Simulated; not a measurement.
Results of a calculation; reference values are marked as such.
Task: Orbital eigenvalues (eV) of the actinium ion Ac+, [Rn] 7s2, of relativity; Dirac values are averaged over j with weights 2j + 1. Spin-unpolarised spherical Kohn-Sham, BLYP, point nucleus unless stated (finite: rms radius 5.6697 fm), a radial shooting solver on a logarithmic mesh with Libxc functionals. A level marked "c x" has the speed of light scaled by that factor.

| shell | non-rel. |
|---|---|
| 3p | -3754.0 |
| 3d | -3260.6 |
| 4s | -992.34 |
| 4p | -872.23 |
| 4d | -648.83 |
| 4f | -341.09 |
| 5s | -217.32 |
| 5p | -172.37 |
| 5d | -94.912 |
| 6s | -39.539 |
| 6p | -27.103 |
| 7s | -8.3132 |

Give the values at the level "Dirac, finite nucleus".

Result: 
shell  Dirac, finite nucleus  change of magnitude (%)
3p                   -4096.1                    +9.11
3d                   -3229.5                    -0.95
4s                   -1225.9                   +23.54
4p                   -953.57                    +9.33
4d                   -633.67                    -2.34
4f                   -306.03                   -10.28
5s                   -268.08                   +23.35
5p                   -184.69                    +7.15
5d                   -86.462                    -8.90
6s                   -47.124                   +19.19
6p                   -27.257                    +0.57
7s                   -9.1269                    +9.79

Time and hardware: of two timed runs behind this, the shorter took 0.16 s of wall time and the longer 0.2 s, on one thread (processor not recorded).
